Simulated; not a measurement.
Correlation energies from several functionals, in hartree. Species: Cn [Rn] 5f14 6d10 7s2; At2+ [Hg] 6p3; Br2+ [Ar] 3d10 4s2 4p3; P3+ [Ne] 3s2. Calculated with a radial shooting solver on a logarithmic mesh with Libxc functionals: non-relativistic Kohn-Sham, PBE, spin-polarised, spherical densities, point nucleus. Every spin shell is full or empty, so the densities are truly spherical. Functionals are evaluated on that one density, not self-consistently.

functional,Cn,At2+,Br2+,P3+
PW92,-12.205,-8.7635,-3.0374,-1.0004
VWN5,-12.251,-8.7993,-3.0520,-1.0052
PZ,-12.223,-8.7700,-3.0315,-0.99837
Wigner,-6.0869,-4.4384,-1.6903,-0.62903
PBE,-7.4206,-5.1650,-1.6090,-0.44134
LYP,-6.2578,-4.5296,-1.6039,-0.51025
P86,-8.2945,-5.8032,-1.8308,-0.50753
PW91,-7.9250,-5.5425,-1.7508,-0.49138
OP (B88),-6.1745,-4.4407,-1.5432,-0.49165
revTPSS,-7.4677,-5.2024,-1.6358,-0.45788
r2SCAN,-7.4756,-5.2107,-1.6274,-0.45128
B95,-9.2860,-6.4295,-1.9432,-0.53688
Tao-Mo,-7.2921,-5.0513,-1.5377,-0.40190

Time and hardware: 4 timed runs behind this took 0.18 to 0.5 s of wall time each, on one thread (processor not recorded).
